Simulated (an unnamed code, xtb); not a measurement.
One start, two levels: C2H7Si2 (charge -1), drawn as C[SiH-]C=[SiH2].

```xyz
11

Si     0.8468     0.3872    -0.7787
C      1.0393    -0.9497     0.4727
Si    -0.2297    -1.3656     1.4748
C     -0.7704     1.3050    -0.9530
H      1.9784     0.7357    -1.6500
H      1.9833    -1.4698     0.5587
H     -1.5191    -0.6663     1.3687
H     -0.0578    -2.4356     2.4684
H     -0.6796     2.0646    -1.7562
H     -1.0150     1.8070     0.0056
H     -1.5761     0.5875    -1.2110
```
Charge -1, spin multiplicity 1.

With GFN2-xTB (xtb) the first stationary point (minimum) lies 92.7 kJ/mol below the start; the intended bonds are there; point group C1.

What does PBE-D3(BJ)/def2-TZVPD, restricted in the unnamed code give from the same start?

The same connectivity: the first stationary point (minimum) lies 113.7 kJ/mol below the start; the intended bonds are there; point group C1.
Bond lengths (Å): Si1–C2 1.797, Si1–C4 1.917, Si1–H5 1.528, C2–Si3 1.814, C2–H6 1.101, Si3–H7 1.521, Si3–H8 1.529, C4–H9 1.101, C4–H10 1.101, C4–H11 1.104; angles (°): C2–Si1–C4 111.5, C2–Si1–H5 111.5, C4–Si1–H5 106.3, Si1–C2–Si3 131.6, Si1–C2–H6 114.2, Si3–C2–H6 114.1, C2–Si3–H7 109.8, C2–Si3–H8 110.9, H7–Si3–H8 103.2, Si1–C4–H9 111.3, Si1–C4–H10 109.8, Si1–C4–H11 111.3, H9–C4–H10 108.2, H9–C4–H11 108.7 (the first ones only). PBE-D3(BJ): Another start of this set ends 102.3 kJ/mol lower at this level (bonds 4 C–H, 4 C–Si, 3 H–Si; Cs). Bonds are judged by distance (1.2 times the sum of covalent radii, 1.32 for bridging hydrogen, 1.5 where pieces are held stiffly; atoms across a flat four-ring of two O, N, S or halogen bridges, and doubly bridged s-block atoms, are not joined).
